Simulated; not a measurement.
Values are calculated unless marked as measured or tabulated.
Mc, configuration [Rn] 5f14 6d10 7s2 7p3 (a chosen configuration; the ground configuration is not known). Code: a radial shooting solver on a logarithmic mesh with Libxc functionals. Model: Dirac Kohn-Sham, BLYP, spin-unpolarised, spherical densities, point nucleus; open shells fill j = l - 1/2 first.

Normalised radial functions P(r) = r R(r) (large component), r in bohr:

| r | 6p3/2 | 7s1/2 |
|---|---|---|
| 0.001622 | 0.0085 | 0.0788 |
| 0.001903 | 0.0112 | 0.0812 |
| 0.002251 | 0.0149 | 0.0828 |
| 0.002642 | 0.0194 | 0.0831 |
| 0.003125 | 0.0256 | 0.0817 |
| 0.003668 | 0.0331 | 0.0784 |
| 0.004339 | 0.0431 | 0.0722 |
| 0.005091 | 0.0550 | 0.0634 |
| 0.006023 | 0.0704 | 0.0506 |
| 0.007068 | 0.0882 | 0.0349 |
| 0.008361 | 0.1102 | 0.0144 |
| 0.009811 | 0.1343 | -0.0083 |
| 0.01161 | 0.1621 | -0.0348 |
| 0.01362 | 0.1894 | -0.0607 |
| 0.01598 | 0.2152 | -0.0849 |
| 0.01891 | 0.2369 | -0.1049 |
| 0.02219 | 0.2471 | -0.1146 |
| 0.02625 | 0.2404 | -0.1104 |
| 0.0308 | 0.2109 | -0.0892 |
| 0.03644 | 0.1501 | -0.0475 |
| 0.04276 | 0.0626 | 0.0078 |
| 0.05058 | -0.0543 | 0.0732 |
| 0.05936 | -0.1740 | 0.1281 |
| 0.07021 | -0.2805 | 0.1585 |
| 0.0824 | -0.3301 | 0.1444 |
| 0.09747 | -0.2945 | 0.0769 |
| 0.1144 | -0.1634 | -0.0267 |
| 0.1353 | 0.0551 | -0.1418 |
| 0.1588 | 0.2791 | -0.2098 |
| 0.1878 | 0.4345 | -0.1916 |
| 0.2204 | 0.4212 | -0.0775 |
| 0.2607 | 0.2046 | 0.1033 |
| 0.306 | -0.1365 | 0.2518 |
| 0.362 | -0.4848 | 0.2891 |
| 0.4248 | -0.6398 | 0.1696 |
| 0.4985 | -0.5185 | -0.0628 |
| 0.5897 | -0.1144 | -0.3126 |
| 0.692 | 0.3955 | -0.4310 |
| 0.8186 | 0.8652 | -0.3530 |
| 0.9606 | 1.1105 | -0.1011 |
| 1.136 | 1.1137 | 0.2551 |
| 1.333 | 0.9306 | 0.5675 |
| 1.577 | 0.6530 | 0.7749 |
| 1.851 | 0.4013 | 0.8257 |
| 2.19 | 0.2053 | 0.7467 |
| 2.57 | 0.0925 | 0.5950 |
| 3.04 | 0.0333 | 0.4130 |
| 3.567 | 0.0103 | 0.2587 |
| 4.22 | 0.0024 | 0.1385 |
| 4.952 | 0.0005 | 0.0664 |
| 5.858 | 0.0001 | 0.0260 |
| 6.874 | 0.0000 | 0.0088 |
| 8.132 | 0.0000 | 0.0023 |
| 9.543 | 0.0000 | 0.0005 |
| 11.29 | 0.0000 | 0.0001 |
| 13.25 | 0.0000 | 0.0000 |

6p3/2: eigenvalue -71.885 eV, 4 radial nodes at r = 0.0469, 0.130, 0.288, 0.612 bohr, <r> = 1.14 bohr, 90 % of the charge inside 1.62 bohr. 7s1/2: eigenvalue -16.906 eV, 6 radial nodes at r = 0.00927, 0.0419, 0.110, 0.238, 0.479, 1.01 bohr, <r> = 2.07 bohr, 90 % of the charge inside 3.00 bohr.

Time and hardware: the run behind this took 0.3 s on one thread (processor not recorded).
